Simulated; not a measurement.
Ru(C5H4Me)(CO)2(SH) (C8H8O2RuS), 20 atoms. Hardware: 2 threads of AMD EPYC 7R13 on a shared host and a share (18 GiB) of an NVIDIA H100 80GB HBM3.

In the def2 sets Ru takes a core potential; there is no spin–orbit coupling. Correlated methods freeze 15 core orbitals; core or outer-core shells of Ru are correlated, in sets that lack core-valence functions. Single mean-field runs in def2-TZVP are fitted with def2-universal-jkfit.

How many basis functions does each of these runs have, and roughly what does it cost? PBE-D4/def2-TZVP, charge 0 triplet, energy, from earlier orbitals; PBE with 10 % exact exchange/def2-SVP, charge 0 singlet, energy, from earlier orbitals; PBE-D4/def2-TZVP, charge 1 doublet at the geometry of the charge 0 singlet, energy, from earlier orbitals; CCSD(T)/def2-SVP, charge 0 triplet, energy, from earlier orbitals; BHLYP-D4/def2-TZVP, charge 0 triplet, energy, from earlier orbitals; PBE with 5 % exact exchange/def2-SVP, charge 0 triplet, energy, from earlier orbitals; RPA@PBE/def2-TZVP, charge 0 triplet, energy, from earlier orbitals; PBE with 50 % exact exchange/def2-SVP, charge 0 singlet, energy, from earlier orbitals; PBE-D4/def2-SVP, charge 0 triplet, relaxation, 22 steps; PBE-D4/def2-SVP, charge 0 triplet, energy with a search over starts; r2SCAN-D4/def2-TZVP, charge 0 singlet, energy, from earlier orbitals; BLYP-D4/def2-TZVP, charge -1 doublet at the geometry of the charge 0 singlet, energy, from earlier orbitals.

Other jobs shared the machine, so times can vary by a factor of up to 3.

```
                                                                                                        run  functions  fitting or Cholesky vectors  wall time  peak host memory (GiB)
                                          PBE-D4/def2-TZVP, charge 0 triplet, energy, from earlier orbitals        435                         1281      4.7 s                    0.93
                                       r2SCAN-D4/def2-TZVP, charge 0 singlet, energy, from earlier orbitals        435                         1281      4.8 s                    0.89
                     PBE with 50 % exact exchange/def2-SVP, charge 0 singlet, energy, from earlier orbitals        229                         2766        6 s                     0.9
                     PBE with 10 % exact exchange/def2-SVP, charge 0 singlet, energy, from earlier orbitals        229                         2518        7 s                    0.88
  PBE-D4/def2-TZVP, charge 1 doublet at the geometry of the charge 0 singlet, energy, from earlier orbitals        435                         1281      7.5 s                    0.92
                      PBE with 5 % exact exchange/def2-SVP, charge 0 triplet, energy, from earlier orbitals        229                         2327      8.5 s                    0.89
BLYP-D4/def2-TZVP, charge -1 doublet at the geometry of the charge 0 singlet, energy, from earlier orbitals        435                         1281      8.5 s                    0.99
                                         RPA@PBE/def2-TZVP, charge 0 triplet, energy, from earlier orbitals        435                         2989      8.5 s                     2.4
                                        BHLYP-D4/def2-TZVP, charge 0 triplet, energy, from earlier orbitals        435                         1281      9.5 s                    0.93
                                        PBE-D4/def2-SVP, charge 0 triplet, energy with a search over starts        229                         2518       14 s                    0.92
                                          CCSD(T)/def2-SVP, charge 0 triplet, energy, from earlier orbitals        229                         2327       37 s                     1.6
                                                    PBE-D4/def2-SVP, charge 0 triplet, relaxation, 22 steps        229                         2518       54 s                     0.9
```
